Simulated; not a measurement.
Reactions of C₃H₅AlO, SMILES `O=[C]1C[CH2][AlH]1`.

Calculated with an electronic-structure code (gas phase, PBE0-D4/def2-TZVP geometries, no zero-point term in ΔE). CBS: MP2 limit from def2 TZ/QZ plus the TZ coupled-cluster correction, frozen cores. This one scheme is used for every species, atoms too. DFT in def2-TZVPP. Open shells (•) are unrestricted, without spin–orbit coupling. Spin–orbit coupling would lower the free atoms: a little for Al, C, O. Each species was taken in one conformer, which may not be the lowest.

```tsv
reaction	B97M-V (eV)
`O=[C]1C[CH2][AlH]1` → `C1=[CH][AlH][CH2]O1`	-0.27
`O=[C]1C[CH2][AlH]1` → `C#C[O][AlH][CH3]`	-0.56
`O=[C]1C[CH2][AlH]1` → Al• + 3 C• + 5 H• + O•	40.57
`O=[C]1C[CH2][AlH]1` → `C=[C]1[O][Al]1[CH3]`	-0.52
`O=[C]1C[CH2][AlH]1` → `C[C]1=[C](O)[AlH]1`	0.52
```

(1) Give the CCSD(T)/CBS values in the same order. (Best estimate.)

Largest T1 diagnostic: 0.018, for Al•.

## Answers

(1) The calculation gave: -0.27, -0.67, 40.22, -0.60, 0.55 eV.

Wall-clock times of runs on species here: CCSD(T)/def2-TZVPP single point (5 runs), 2.6 to 9.8 min each. They ran on 2 threads of various Arm Neoverse and Intel Xeon processors. Shared hosts; development build.
